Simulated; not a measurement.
CH2O, SMILES `[CH]O` (charge 0, multiplicity 3).

Z-matrix (Å, degrees):
```
C
O 1 1.3255
H 2 0.9670 1 111.68
H 1 1.0914 2 124.28 3 -102.09
```
Charge 0, spin multiplicity 3.

Problem. Give the CASSCF energy (for this triplet, equal to the ROHF energy) and the corrected energy for frozen-core SC-NEVPT2@CASSCF(2e,2o)/cc-pVTZ // PBE0-D3(BJ)/def2-TZVP.

Solution. 
```
Item                        Value
-------------------  ------------
CASSCF energy        -113.8209 Ha
corrected energy     -114.1783 Ha
```
